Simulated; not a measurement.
Reactions of H7NSi2, SMILES `[SiH3]N[SiH3]`.

Computed with an electronic-structure code on PBE0-D4/def2-TZVP structures; ΔE is electronic, products minus reactants. CCSD(T)/CBS adds triple-zeta CCSD(T) − MP2 to the extrapolated MP2 energy (def2 sets, frozen cores). This one scheme is used for every species. Open shells (•) are unrestricted, without spin–orbit coupling. Elements past krypton have def2 core potentials. For Br, Te outer-core shells are correlated without core-valence functions, which leaves a few kJ/mol of doubt a bond. Scalar relativity is left out up to krypton. Each species was taken in one conformer, which may not be the lowest.

| reaction | MP2/CBS(def2) (kJ/mol) |
| --- | --- |
| `[SiH3]N[SiH3]` + `OC(F)F` → `FC(F)O[SiH3]` + `N[SiH3]` | -25 |
| `[SiH3]N[SiH3]` + `COB(N)O` → `COB(N)O[SiH3]` + `N[SiH3]` | -33 |
| `[SiH3]N[SiH3]` + `O[Si](F)(Cl)O[SiH3]` → `F[Si](Cl)(O[SiH3])O[SiH3]` + `N[SiH3]` | -52 |
| `[SiH3]N[SiH3]` + `C[SiH2][TeH]` → `C[SiH2][Te][SiH3]` + `N[SiH3]` | -18 |
| `[SiH3]N[SiH3]` + `BC[SiH2]Cl` → `BC([SiH3])[SiH2]Cl` + `N[SiH3]` | 36 |
| `[SiH3]N[SiH3]` + `OC1[SiH2]S1` → `[SiH3]OC1[SiH2]S1` + `N[SiH3]` | -27 |
| `[SiH3]N[SiH3]` + `N#CC1CC1` → `N#C[SiH2]N[SiH3]` + `C1CC1` | -50 |
| `[SiH3]N[SiH3]` + `CN[SiH](F)Br` → `F[SiH](Br)N[SiH3]` + `CN[SiH3]` | 4 |
| `[SiH3]N[SiH3]` → `[NH][SiH3]`• + `[SiH3]`• | 508 |
| `[SiH3]N[SiH3]` + `CC(N)S` → `NC([SiH3])S` + `CN[SiH3]` | 117 |

Give the CCSD(T)/CBS values in the same order. (An estimate is asked.)

Computed: -25, -34, -52, -11, 37, -25, -50, 4, 478, 113 kJ/mol.

Largest T1 diagnostic: 0.015, for `[NH][SiH3]`•.

Wall-clock times of runs on species here (4 to 14 atoms): PBE0-D4/def2-TZVP relaxation (24 runs), 2 s to 4.3 min each on 2 to 4 threads, plus one NVIDIA H100 GPU for 3 of the runs; PBE0-D4/def2-TZVP vibrational analysis (16 runs), 15 s to 3.5 min each on 2 to 4 threads. They ran on various AMD EPYC, Arm Neoverse and Intel Xeon processors (where recorded). Some hosts and some GPUs were shared, so the times are rough. The program was a development build.
